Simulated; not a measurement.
Reactions of CH$_{7}$FSSi$_{2}$ (`FC[SiH]([SiH3])S`).

Program: an electronic-structure code. Geometries: PBE0-D4/def2-TZVP. ΔE: electronic, gas phase. CBS: MP2 limit from def2 TZ/QZ plus the TZ coupled-cluster correction, frozen cores. This one scheme is used for every species. For Ge outer-core shells are correlated without core-valence functions, which leaves a few kJ/mol of doubt a bond. Scalar relativity is left out up to krypton. Each species was taken in one conformer, which may not be the lowest.

```json
{"reaction": "`FC[SiH]([SiH3])S` + H–F → `F[SiH]([SiH3])S` + fluoromethane", "MP2/CBS(def2) (kJ/mol)": "-153", "CCSD(T)/CBS(def2) (kJ/mol)": "-152"}
{"reaction": "`FC[SiH]([SiH3])S` + `B[NH][GeH3]` → `BN[SiH]([SiH3])S` + `F[CH2][GeH3]`", "MP2/CBS(def2) (kJ/mol)": "-42", "CCSD(T)/CBS(def2) (kJ/mol)": "-41"}
{"reaction": "`FC[SiH]([SiH3])S` + `BO` → `BOCF` + `[SiH3][SiH2]S`", "MP2/CBS(def2) (kJ/mol)": "39", "CCSD(T)/CBS(def2) (kJ/mol)": "34"}
{"reaction": "`FC[SiH]([SiH3])S` + `[SiH3]S` → `FC[SiH2]S` + `[SiH3][SiH2]S`", "MP2/CBS(def2) (kJ/mol)": "-2", "CCSD(T)/CBS(def2) (kJ/mol)": "-3"}
```

Largest T1 diagnostic: 0.014, for `BO`.

Wall-clock times of runs on species here (2 to 13 atoms): PBE0-D4/def2-TZVP relaxation (12 runs), 0.76 to 75 s each; PBE0-D4/def2-TZVP vibrational analysis (11 runs), 1.2 s to 3.3 min each. They ran on 2 to 4 threads of various Arm Neoverse and Intel Xeon processors (where recorded). Some hosts were shared with other jobs. The program was a development build.
